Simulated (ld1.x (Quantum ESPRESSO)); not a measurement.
## Building the ultrasoft potential for bromine (Br) (PBE, non-relativistic).

- Element: bromine (Br)
- Generator: ld1.x (Quantum ESPRESSO) 7.5
- Type: ultrasoft
- Functional: PBE
- Relativity: non-relativistic
- Frozen core: [Ne]
- Valence charge: 25
- Reference configuration: 3s2 3p6 3d10 4s2 4p5
- Partial waves: 3s (bound): rcut 0.75, rcutus 0.80 bohr; 4s (bound): rcut 0.75, rcutus 0.80 bohr; 3p (bound): rcut 0.75, rcutus 0.80 bohr; 4p (bound): rcut 0.75, rcutus 0.80 bohr; 3d (bound): rcut 1.05, rcutus 1.30 bohr; 3d channel at -4.65 Ry: rcut 1.05, rcutus 1.30 bohr
- Local potential: all-electron potential smoothed inside 1.05 bohr (lloc = -2)
- Core correction: none
- Augmentation charge: PSQ, radius 0.70 bohr

All-electron outer shells of the reference configuration (PBE, non-relativistic, ld1.x):

```json
{"shell": "2p", "level (eV)": "-1515.77", "outermost node (bohr)": "–", "outermost maximum (bohr)": "0.13"}
{"shell": "3s", "level (eV)": "-229.67", "outermost node (bohr)": "0.24", "outermost maximum (bohr)": "0.49"}
{"shell": "3p", "level (eV)": "-171.67", "outermost node (bohr)": "0.21", "outermost maximum (bohr)": "0.49"}
{"shell": "3d", "level (eV)": "-68.35", "outermost node (bohr)": "–", "outermost maximum (bohr)": "0.43"}
{"shell": "4s", "level (eV)": "-19.42", "outermost node (bohr)": "0.68", "outermost maximum (bohr)": "1.45"}
{"shell": "4p", "level (eV)": "-7.90", "outermost node (bohr)": "0.71", "outermost maximum (bohr)": "1.68"}
```

Results:

* Cutoffs needed: 200 Ry and over 300 Ry (the cutoffs (Ry, on a coarse ladder) from which the occupation-weighted sum of valence levels, in a spherical-Bessel basis at the reference potential, stays within 10 and 1 mRy of its value at 400 Ry)
* Ghost test: no extra level below or beside the all-electron valence levels (s, p, d, f tested) (spherical-Bessel basis up to 400 Ry, 20 bohr box)
* Configuration tests: test run stopped at test 3 of 7 (negative rho)
* Lowest eigenvalue of the overlap operator: 0.23 (s channel)
* Density cutoff estimated by the generator: 775 Ry

Generation and tests took about 2.8 s on one core of a shared server CPU.
